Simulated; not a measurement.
Reactions of `O[SiH2]OBF`.

Calculated with an electronic-structure code (gas phase, PBE0-D4/def2-TZVP geometries, no zero-point term in ΔE). CCSD(T)/CBS adds triple-zeta CCSD(T) − MP2 to the extrapolated MP2 energy (def2 sets, frozen cores). This one scheme is used for every species. Elements past krypton have def2 core potentials. For Ge, Se, Sn outer-core shells are correlated without core-valence functions, which leaves a few kJ/mol of doubt a bond. Scalar relativity is left out up to krypton. Each species was taken in one conformer, which may not be the lowest.

Problem. Order these by ΔE at CCSD(T)/CBS, lowest first. (Estimate.)
A. `O[SiH2]OBF` + `OCF` → `O[SiH2]OCF` + `OBF`
B. `O[SiH2]OBF` + `CC(O)=S` → `CC(=S)O[SiH2]O` + `OBF`
C. `O[SiH2]OBF` + CH₃NH₂ → `CN[SiH2]O` + `OBF`
D. `O[SiH2]OBF` + `[NH2][GeH2][OH]` → `[NH2][GeH2][O]BF` + `O[SiH2]O`
E. `O[SiH2]OBF` + `[SiH3][SnH3]` → `F[BH][SnH2][SiH3]` + `O[SiH2]O`
F. `O[SiH2]OBF` + `CC[SeH]` → `CC[Se]BF` + `O[SiH2]O`

Solution. D (-0.20 eV), A (+0.03 eV), B (+0.32 eV), C (+0.41 eV), F (+0.69 eV), E (+1.65 eV).

Largest T1 diagnostic: 0.017, for `CC(O)=S`.

Wall-clock times of runs on species here: PBE0-D4/def2-TZVP vibrational analysis (12 runs), 24 s to 2.6 min each. They ran on 2 to 4 threads of various Arm Neoverse and Intel Xeon processors (where recorded). Some shared hosts; development build.
